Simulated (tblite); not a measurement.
Q: Give a GFN2-xTB geometry of InChI=1S/C7H7F/c8-7-4-5-1-2-6(7)3-5/h1-2,4-6H,3H2/t5-,6+/m1/s1.

A: 
Z-matrix in Å and degrees, rows numbered from 1:
```
F 
C   1  1.3372
C   2  1.3241  1  129.07
C   3  1.5228  2  105.30  1  -177.73
C   4  1.5247  3  105.90  2    66.13
C   5  1.3238  4  107.31  3   -66.83
C   2  1.5183  1  121.70  3  -177.54
C   7  1.5401  2   97.83  1  -146.44
H   3  1.0711  2  129.58  1    -0.53
H   4  1.0855  3  115.70  2  -163.38
H   5  1.0727  4  123.63  3   111.38
H   6  1.0727  5  129.32  4   177.71
H   7  1.0853  2  116.08  1   -18.69
H   8  1.0893  4  113.39  3   -62.74
H   8  1.0892  4  113.32  3   170.93
```

The 5-membered ring C4–C5–C6–C7–C8 has internal angles of 92.5° to 107.3° (sum 504°, against 540° for a flat polygon); it is puckered, 0.27 Å rms from its mean plane, widest ring torsion 54°. The 5-membered ring C2–C3–C4–C8–C7 has internal angles of 92.5° to 109.2° (sum 504°, against 540° for a flat polygon); it is puckered, 0.27 Å rms from its mean plane, widest ring torsion 54°. The 8 C–C bonds span 1.324 Å (C5=C6, drawn double) to 1.541 Å (C4–C8, drawn single), a spread of 0.217 Å.

Computed geometry: GFN2-xTB, gas phase.

Point group: C1 (no symmetry element, even within 0.4 Å). Its GFN2-xTB frequencies are all real (lowest 199 cm⁻¹).

Time: 0.1 s wall. Hardware: one thread, Arm Neoverse V2 (aarch64), no GPU, shared host. This is the geometry optimisation.
